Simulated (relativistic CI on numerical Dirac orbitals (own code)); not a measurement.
**Radial parameters of Db⁷⁸⁺**

Computed by Dirac-Coulomb-Breit CI, separate exchange-only KLI orbitals for each configuration, QED by a radiative potential, unscaled Slater integrals (own radial code, finite nucleus).

Slater integrals F^k, G^k are unscaled and averaged over j, outside the closed core [Ne]; ζ comes from projecting the Hamiltonian with its Breit term on Σ l·s of the shell.

- 3s2.3p6.3d9: ζ(3d) = 1.1359e+06 cm⁻¹; <r>(3d) = 0.1126, <r^2>(3d) = 0.01471 (bohr units).
- 3s2.3p5.3d10: ζ(3p) = 1.0204e+07 cm⁻¹; <r>(3p) = 0.1216, <r^2>(3p) = 0.01736 (bohr units).
- 3s2.3p6.3d8.4s: F^2(3d,3d) = 907350, F^4(3d,3d) = 585460, ζ(3d) = 1.1465e+06, G^2(3d,4s) = 109330 cm⁻¹; <r>(3d) = 0.1122, <r^2>(3d) = 0.0146, <r>(4s) = 0.2288, <r^2>(4s) = 0.05926 (bohr units).

**Question.** Give the Racah parameters of the d shell in 3s2.3p6.3d8.4s.

**Answer.** B = F²/49 − 5F⁴/441 = 11880 cm⁻¹ and C = 35F⁴/441 = 46465 cm⁻¹.

Averages of the first 10 configurations, taken without configuration mixing, which lowers the lowest level and can move excited configurations by several eV; other configurations of the list can lie among them:

```tsv
Configuration	Parity	States	Average energy above the lowest level (eV)
3s2.3p6.3d9	even	10	141.8
3s2.3p5.3d10	odd	6	1606.8
3s.3p6.3d10	even	2	3303.5
3s2.3p6.3d8.4s	even	90	3896.0
3s2.3p6.3d8.4p	odd	270	4540.0
3s2.3p6.3d8.4d	even	450	5098.1
3s2.3p4.3d10.4s	even	30	6812.9
3s2.3p5.3d9.4s	odd	120	5348.0
3s2.3p6.3d8.4f	odd	630	5422.8
3s2.3p4.3d10.4p	odd	90	7457.9
```

Timing: the calculation behind this took 0.78 s on one thread (processor not recorded).
